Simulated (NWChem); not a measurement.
Molecule: GaNH6O; SMILES of its parts N.[GaH2][OH]

```xyz
9

Ga    -0.4435     0.2970     0.0071
H     -1.1596     0.3565     1.4183
H     -1.1716     0.4578    -1.3966
O      1.3420     0.8185     0.0584
H      1.5686     1.4559    -0.6404
N      0.3137    -1.7181    -0.0065
H      0.1312    -2.2929    -0.8385
H      0.1448    -2.2881     0.8319
H      1.3046    -1.4174    -0.0174
```
Atoms are numbered in this order, from 1.

All runs: NWChem. Coordinates come from a PBE-D3(BJ)/def2-SVP optimisation. Ions are spin-unrestricted doublets at the neutral geometry; other ion states weren't tried. Functional: LC-ωPBE (HJS hole) with def2-SVP; rows give the range parameter ω in 1/bohr.

For range parameter (1/bohr) 0.30:

* **vertical ionisation energy, ΔSCF (eV)**: 9.53
* **−ε(HOMO) (eV)**: 9.09

Problem. How do the values read with range parameter (1/bohr) 0.10 instead?

Solution. The vertical ionisation energy, ΔSCF (eV) is 8.98 and the −ε(HOMO) (eV) is 6.91.
